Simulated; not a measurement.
The numbers below are computed, except where a source is named.
Cn, 112 electrons, occupied as [Rn] 5f14 6d10 7s2 (a chosen configuration; the ground configuration is not known). Level of theory: Dirac Kohn-Sham, BLYP, spin-unpolarised, spherical densities, finite nucleus; Fermi nuclear charge, rms radius 6.07 fm (a radial shooting solver on a logarithmic mesh with Libxc functionals). Some entries of the table are withheld. Estimate them.

| orbital | occ. | eigenvalue (eV) | <r> (bohr) |
|---|---|---|---|
| 1s1/2 | 2 | -191348.0 | 0.009826 |
| 2s1/2 | 2 | -38865.91 | (1) |
| 2p1/2 | 2 | -37907.09 | 0.03121 |
| 2p3/2 | 4 | -27064.26 | 0.04461 |
| 3s1/2 | 2 | (2) | 0.1068 |
| 3p1/2 | 2 | -9922.240 | 0.09861 |
| 3p3/2 | 4 | -7302.471 | 0.1225 |
| 3d3/2 | 4 | -6538.481 | 0.1044 |
| 3d5/2 | 6 | -6090.717 | 0.1109 |
| 4s1/2 | 2 | (3) | 0.2292 |
| 4p1/2 | 2 | -2725.663 | 0.2245 |
| 4p3/2 | 4 | -1980.001 | 0.2681 |
| 4d3/2 | 4 | -1608.805 | 0.2595 |
| 4d5/2 | 6 | -1488.352 | 0.2711 |
| 4f5/2 | 6 | -1001.156 | 0.2503 |
| 4f7/2 | 8 | -965.7453 | 0.2557 |
| 5s1/2 | 2 | -762.4852 | 0.4538 |
| 5p1/2 | 2 | -656.3090 | 0.4609 |
| 5p3/2 | 4 | -443.0694 | 0.5466 |
| 5d3/2 | 4 | -287.7654 | 0.5783 |
| 5d5/2 | 6 | -257.5865 | 0.6040 |
| 6s1/2 | 2 | -134.3295 | 0.9307 |
| 6p1/2 | 2 | -96.2015 | 0.9938 |
| 5f5/2 | 6 | -74.8759 | 0.7032 |
| 5f7/2 | 8 | -68.5589 | 0.7203 |
| 6p3/2 | 4 | -52.3402 | 1.232 |
| 6d3/2 | 4 | -10.0096 | 1.668 |
| 7s1/2 | 2 | -9.2265 | (4) |
| 6d5/2 | 6 | -6.8362 | 1.832 |
| 7p1/2 | 0 | -2.7013 | 3.384 |

Answer. 
(1) 2s1/2 <r> (bohr): 0.04027
(2) 3s1/2 eigenvalue (eV): -10402.20
(3) 4s1/2 eigenvalue (eV): -2962.524
(4) 7s1/2 <r> (bohr): 2.476

Run time: the run behind this needed 0.25 s of wall time on one thread (processor not recorded).
